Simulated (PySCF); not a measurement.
Identify the unknown among the candidates.

All candidates are C11H9N.

| technique | computed result |
| --- | --- |
| Rotational structure | rotational constants A, B, C: 2.951, 0.579, 0.484 GHz [GFN2-xTB] |
| 1H NMR | chemical shifts (computed TMS as zero) by class: 9.03 (1 H), 8.99 (2 H), 8.17 (1 H), 8.02 (1 H), 7.77 (2 H), 7.66 (1 H), 7.30 (1 H) ppm [GIAO PBE0/pcSseg-1] |
| NMR, other nuclei | isotropic shieldings of nuclei other than C and H, by class: -77 (1 N) ppm [GIAO PBE0/pcSseg-1] |
| Dipole | 1.77 D [PBE0/pcSseg-1] |
| 13C NMR | chemical shifts (computed TMS as zero) by class: 159.8 (1 C), 155.4 (1 C), 142.8 (1 C), 141.7 (1 C), 135.6 (1 C), 134.1 (2 C), 131.7 (2 C), 126.9 (1 C), 122.1 (1 C) ppm [GIAO PBE0/pcSseg-1] |

Gas-phase values; electronic properties from PySCF, density fitting. Levels stand in brackets. One conformer (not necessarily the lowest) at the GFN2-xTB geometry, without solvent, vibrations or thermal averaging. Each NMR value is the plain mean over a class of atoms that symmetry, rotation or inversion makes alike.

Task: Which candidate is it?
A. `c1ccc(-c2ccncc2)cc1`
B. `C#C/C(C#N)=C/C=C(C=C)C=C`
C. `c1ccc(-c2cccnc2)cc1`
D. `c1ccc(-c2ccccn2)cc1`

Result: D. It is `c1ccc(-c2ccccn2)cc1`. Numbering: `[cH:1]1[cH:2][cH:3][c:4](-[c:5]2[cH:6][cH:7][cH:8][cH:9][n:10]2)[cH:11][cH:12]1`. Its formula, C11H9N, gives 8 degrees of unsaturation: 2 rings and 6 π bonds in the structure found (Kekulé form). 11 carbons fall into 9 classes; from least to most shielded: substituted aromatic carbon [C5] (159.8 ppm), aromatic CH next to a ring nitrogen [C9] (155.4 ppm), aromatic CH carbon [C7] (142.8 ppm), substituted aromatic carbon [C4] (141.7 ppm), aromatic CH carbon [C1] (135.6 ppm), aromatic CH carbon [C2/C12] (134.1 ppm, 2 C), aromatic CH carbon [C3/C11] (131.7 ppm, 2 C, up to 5.7 ppm apart in this geometry), aromatic CH carbon [C8] (126.9 ppm), aromatic CH carbon [C6] (122.1 ppm). Hydrogen classes from least to most shielded: 1 H on an aromatic CH next to a ring nitrogen, C9 (9.03 ppm), 2 H on the ortho carbons, C3/C11 (8.99 ppm, a mean of values up to 1.4 ppm apart in this geometry), 1 H on an aromatic CH carbon, C6 (8.17 ppm), 1 H on an aromatic CH carbon, C7 (8.02 ppm), 2 H on the meta carbons, C2/C12 (7.77 ppm), 1 H on the para carbon, C1 (7.66 ppm), 1 H on an aromatic CH carbon, C8 (7.30 ppm). The other shieldings belong to: -77 ppm, pyridine-type nitrogen [N10]. The optimised geometry has point group Cs and is an asymmetric top.

The others, at the same levels:
- `C#C/C(C#N)=C/C=C(C=C)C=C` fails: it has 11 carbon classes against 9; its computed 13C shifts are 157.8 (1 C), 155.1 (1 C), 146.3 (1 C), 138.7 (1 C), 134.7 (1 C), 133.5 (1 C), 133.0 (1 C), 120.2 (1 C), 96.7 (1 C), 94.1 (1 C), 85.3 (1 C) ppm, 1H shifts are 7.66 (1 H), 7.01 (1 H), 6.88 (1 H), 6.82 (1 H), 6.30 (1 H), 6.09 (1 H), 5.99 (1 H), 5.98 (1 H), 3.08 (1 H) ppm and rotational constant A is 1.777 GHz (against 2.951 GHz).
- `c1ccc(-c2ccncc2)cc1` fails: it has 7 carbon classes against 9; its computed 13C shifts are 156.3 (2 C), 155.9 (1 C), 146.8 (1 C), 134.7 (2 C), 134.3 (1 C), 133.7 (2 C), 127.2 (2 C) ppm, 1H shifts are 9.06 (2 H), 7.84 (2 H), 7.82 (2 H), 7.76 (1 H), 7.51 (2 H) ppm and dipole moment is 2.72 D (against 1.77 D).
- `c1ccc(-c2cccnc2)cc1` fails: its computed 13C shifts are 154.8 (1 C), 154.5 (1 C), 145.3 (1 C), 143.0 (1 C), 140.6 (1 C), 134.7 (2 C), 133.6 (2 C), 133.4 (1 C), 128.3 (1 C) ppm, 1H shifts are 9.12 (1 H), 9.00 (1 H), 8.02 (1 H), 7.81 (2 H), 7.81 (2 H), 7.72 (1 H), 7.53 (1 H) ppm and dipole moment is 2.33 D (against 1.77 D).

Each candidate is one conformer, not necessarily the lowest. The conformers computed, where there is a choice (atom-mapped SMILES and torsion angles):
- `[cH:1]1[cH:2][cH:3][c:4](-[c:5]2[cH:6][cH:7][cH:8][cH:9][n:10]2)[cH:11][cH:12]1`: C3–C4–C5–C6 0°
- `[CH:1]#[C:2]/[C:3]([C:4]#[N:5])=[CH:6]/[CH:7]=[C:8]([CH:9]=[CH2:10])[CH:11]=[CH2:12]`: C3–C6–C7–C8 177°, C7–C8–C9–C10 -165°, C7–C8–C11–C12 -135°
- `[cH:1]1[cH:2][cH:3][c:4](-[c:5]2[cH:6][cH:7][n:8][cH:9][cH:10]2)[cH:11][cH:12]1`: C3–C4–C5–C6 -139°
- `[cH:1]1[cH:2][cH:3][c:4](-[c:5]2[cH:6][cH:7][cH:8][n:9][cH:10]2)[cH:11][cH:12]1`: C3–C4–C5–C6 -139°

Cost: 4 timed runs behind this (PBE0/pcSseg-1 NMR shielding; inputs of 21 atoms) needed 39 to 69 s of wall time each, on one thread of Arm Neoverse V2 (where recorded). Some hosts were shared with other jobs.
